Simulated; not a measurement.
Reactions of CH8AlNOSi (`[NH2][Al]([OH])[CH2][SiH3]`).

Calculated with an electronic-structure code (gas phase, PBE0-D4/def2-TZVP geometries, no zero-point term in ΔE). CBS: MP2 limit from def2 TZ/QZ plus the TZ coupled-cluster correction, frozen cores. This one scheme is used for every species. Triplets are unrestricted, without spin–orbit coupling. For Br, Sc outer-core shells are correlated without core-valence functions, which leaves a few kJ/mol of doubt a bond. Scalar relativity is left out up to krypton. Each species was taken in one conformer, which may not be the lowest.

Q: Order these by ΔE at CCSD(T)/CBS, lowest first. (Best estimate.)
A. `[NH2][Al]([OH])[CH2][SiH3]` + `N[SiH](F)Br` → `F[SiH](Br)N[SiH3]` + `[CH3][Al]([NH2])[OH]`
B. `[NH2][Al]([OH])[CH2][SiH3]` + CH₄ → `C[CH2][Al]([NH2])[OH]` + SiH₄
C. `[NH2][Al]([OH])[CH2][SiH3]` + HBr → `[NH2][Al]([OH])[Br]` + `C[SiH3]`
D. `[NH2][Al]([OH])[CH2][SiH3]` + SiH₄ → `[NH2][Al]([SiH3])[CH2][SiH3]` + H₂O
E. `[NH2][Al]([OH])[CH2][SiH3]` → `[CH2]` (triplet) + `[NH2][Al]([OH])[SiH3]`
F. `[NH2][Al]([OH])[CH2][SiH3]` + `[OH][Sc]([F])[F]` → `[F][Sc]([F])[O][SiH3]` + `[CH3][Al]([NH2])[OH]`
G. `[NH2][Al]([OH])[CH2][SiH3]` + NH₃ → `[NH2][Al]([NH2])[OH]` + `C[SiH3]`
H. `[NH2][Al]([OH])[CH2][SiH3]` + `O[SiH2]F` → `O[SiH](F)C[SiH3]` + `[NH2][AlH][OH]`

A: C (-35.6 kcal/mol), F (-24.2 kcal/mol), G (-16.2 kcal/mol), A (-10.5 kcal/mol), H (-0.1 kcal/mol), B (+18.2 kcal/mol), D (+30.3 kcal/mol), E (+115.1 kcal/mol).

Largest T1 diagnostic: 0.017, for `[OH][Sc]([F])[F]`.

Wall-clock times of runs on species here (2 to 15 atoms): PBE0-D4/def2-TZVP relaxation (21 runs), 0.8 s to 1.8 min each on 2 to 4 threads, plus one NVIDIA H100 GPU for one of the runs; PBE0-D4/def2-TZVP vibrational analysis (18 runs), 0.8 s to 3.4 min each on 2 to 4 threads. They ran on various AMD EPYC and Arm Neoverse processors (where recorded). Some hosts and some GPUs were shared, so the times are rough. The program was a development build.
